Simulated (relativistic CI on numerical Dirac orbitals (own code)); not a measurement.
Radial parameters of Ac¹⁷⁺

Computed by Dirac-Coulomb-Breit CI, orbitals from a KLI potential per configuration, QED by a radiative potential, unscaled Slater integrals (own radial code, finite nucleus).

Slater integrals F^k, G^k are unscaled and averaged over j, outside the closed core [Kr] 4d10 4f14; ζ comes from projecting the Hamiltonian with its Breit term on Σ l·s of the shell.

- 5s2 5p6 5d4: F^2(5d,5d) = 122680, F^4(5d,5d) = 84527, ζ(5d) = 24830 cm⁻¹; <r>(5d) = 0.8595, <r^2>(5d) = 0.8293 (bohr units).
- 5s2 5p6 5d3 5f: F^2(5d,5d) = 122770, F^4(5d,5d) = 84580, ζ(5d) = 25044, F^2(5d,5f) = 108010, F^4(5d,5f) = 72812, G^1(5d,5f) = 132590, G^3(5d,5f) = 84211, G^5(5d,5f) = 61127, ζ(5f) = 2999.6 cm⁻¹; <r>(5d) = 0.8583, <r^2>(5d) = 0.8273, <r>(5f) = 1.012, <r^2>(5f) = 1.159 (bohr units).
- 5s2 5p5 5d5: ζ(5p) = 254670, F^2(5d,5d) = 122810, F^4(5d,5d) = 84619, F^2(5p,5d) = 127850, G^1(5p,5d) = 158300, G^3(5p,5d) = 100860, ζ(5d) = 25021 cm⁻¹; <r>(5p) = 0.7607, <r^2>(5p) = 0.6474, <r>(5d) = 0.8583, <r^2>(5d) = 0.8271 (bohr units).

Q: Give the Racah parameters of the d shell in 5s2 5p6 5d4.

A: B = F²/49 − 5F⁴/441 = 1545 cm⁻¹ and C = 35F⁴/441 = 6708 cm⁻¹.

In this model ζ of a weakly bound d, f or g electron outside closed shells comes out too small, for d by up to a factor of two or three and at times with the wrong sign; that of an outer p electron is too small as well.

Averages of the first 10 configurations, taken without configuration mixing, which lowers the lowest level and can move excited configurations by several eV; other configurations of the list can lie among them:

```
    Configuration  Parity  States  Average energy above the lowest level (eV)
      5s2 5p6 5d4    even     210                                        20.6
   5s2 5p6 5d3 5f     odd    1680                                       130.4
      5s2 5p5 5d5     odd    1512                                       133.8
   5s2 5p6 5d3 6s    even     240                                       108.4
   5s2 5p6 5d3 5g    even    2160                                       216.7
       5s 5p6 5d5    even     504                                       229.2
   5s2 5p6 5d3 6p     odd     720                                       143.5
5s2 5p6 5d2 5f 6s     odd    1260                                       219.7
5s2 5p6 5d2 6s 6p     odd     540                                       232.9
   5s2 5p6 5d3 6d    even    1200                                       188.2
```

The run behind this took 3.7 s on one thread of Arm Neoverse N1. The host was shared with other jobs.
